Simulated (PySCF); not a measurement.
# C5H15GaOSi

C5H15GaOSi is a molecule, neutral, singlet. The structure, one conformer, was relaxed in the gas phase by PBE0-D3(BJ)/def2-SVP. No frequency run checks that it is a minimum.

SMILES: [CH3][Ga]([CH3])[O][Si](C)(C)C

| atom | x (Å) | y (Å) | z (Å) |
| --- | --- | --- | --- |
| C1 | -2.408 | 0.028 | 1.186 |
| Si2 | -1.198 | -0.652 | -0.082 |
| C3 | -1.884 | -0.382 | -1.811 |
| C4 | -0.931 | -2.488 | 0.217 |
| O5 | 0.244 | 0.134 | 0.064 |
| Ga6 | 1.805 | 0.993 | 0.156 |
| C7 | 2.789 | 1.063 | -1.537 |
| C8 | 2.255 | 1.696 | 1.929 |
| H9 | -2.545 | 1.112 | 1.051 |
| H10 | -3.396 | -0.452 | 1.099 |
| H11 | -2.038 | -0.140 | 2.210 |
| H12 | -2.861 | -0.877 | -1.941 |
| H13 | -2.021 | 0.692 | -2.016 |
| H14 | -1.197 | -0.785 | -2.573 |
| H15 | -0.220 | -2.907 | -0.513 |
| H16 | -1.875 | -3.049 | 0.130 |
| H17 | -0.524 | -2.665 | 1.225 |
| H18 | 2.958 | 0.042 | -1.912 |
| H19 | 2.185 | 1.591 | -2.292 |
| H20 | 3.760 | 1.572 | -1.446 |
| H21 | 2.736 | 2.684 | 1.866 |
| H22 | 1.354 | 1.771 | 2.555 |
| H23 | 2.962 | 1.015 | 2.430 |

Shieldings: GIAO PBE0/pcSseg-1. Shifts are against computed references at the same level: C TMS (σ 184.4 ppm), H TMS (σ 31.27 ppm), Si TMS (σ 352.0 ppm). Core levels by delta-SCF with SCAN, pcX-2 on the ionised atom and pcseg-1 elsewhere, spin-free X2C (2p3/2 is the spin-free 2p value less a third of a first-order spin-orbit splitting); from the vacuum level, for chosen atoms.

Problem. Give the NMR and core-level values of the distinct atoms.

Solution. 
```tsv
atoms	bonded to	σ (ppm)	δ (ppm)	core level (eV)
C1	1 Si + 3 H	181.2	3.2	1s 289.50
Si2	3 C + 1 O	343.3	8.6	2p3/2 105.90
C3	1 Si + 3 H	181.3	3.2	1s 289.51
C4	1 Si + 3 H	181.1	3.4	1s 289.53
O5	1 Ga + 1 Si	205.5	-	1s 536.02
Ga6	2 C + 1 O	1243.2	-	-
C7	1 Ga + 3 H	188.6	-4.2	-
C8	1 Ga + 3 H	187.7	-3.3	-
H9 H10 H11	1 C	31.20	0.07	-
H12 H13 H14	1 C	31.22	0.05	-
H15 H16 H17	1 C	31.22	0.04	-
H18 H19 H20	1 C	31.26	0.01	-
H21 H22 H23	1 C	31.20	0.06	-
```

Values are those of this one static structure, with the three H of a rotating XH3 group averaged; atoms that internal rotation interchanges would show their mean in an NMR spectrum.

Problem. By CAM-B3LYP/def2-SVPD (TDDFT singlets, Tamm-Dancoff triplets, ionisation by delta-SCF), where does absorption start, and what does vertical ionisation take?

Solution. The first singlet with intensity lies at 6.40 eV (f 0.144); what lies below it is dark. The lowest singlet lies at 5.60 eV (f 0.000), the strongest of the first 6 at 6.40 eV (f 0.144), the lowest triplet at 5.37 eV; vertical ionisation takes 9.16 eV.

Shieldings and excitations lack spin-orbit coupling, which matters at and next to atoms heavier than Zn.

Cost: 3 timed runs behind this (inputs of 23 atoms) took 46 s to 5.1 min of wall time each, on one thread of AMD EPYC 9R45. For example: PBE0/pcSseg-1 NMR shielding, 46 s; TDDFT CAM-B3LYP/def2-SVPD, 5.1 min. This isn't a like-for-like benchmark. The hosts were shared with other jobs.
